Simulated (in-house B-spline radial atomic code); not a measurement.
Ionisation energies along the 102-electron series, configuration [Rn] 5f14 7s2, as differences of self-consistent energies. Dirac energy differences include first-order Breit, QED and recoil terms. NIST's values go from ground level to ground level; the uncertainty of those that are theory runs from under 0.1 % in few-electron ions to several per cent in heavy many-electron ones. Computed with a radial B-spline atomic code at the basis-set limit: Dirac-Hartree-Fock, average of the configuration, finite nuclei.

| ion | configuration after | ionisation energy (eV) | IE/(q+1)² (eV) | -ε less Coulomb ΔSCF (eV) | Breit and QED recoil part (eV) | tabulated value (eV) | computed minus tabulated (eV) |
| --- | --- | --- | --- | --- | --- | --- | --- |
| No | [Rn] 5f14 7s1 | 5.467 | 5.4674 | 0.21124 | -0.017503 | 6.62621 | -1.159 |
| Lr+ | [Rn] 5f14 7s1 | 13.086 | 3.2715 | 0.17618 | -0.034655 | 14.54 | -1.454 |
| Rf2+ | [Rn] 5f14 7s1 | 22.144 | 2.4604 | 0.16567 | -0.053478 | 23.84 | -1.696 |

Timing: 6 timed runs behind this needed 1.8 to 3.3 s of wall time each (median 2.3 s), on one thread (processor not recorded).
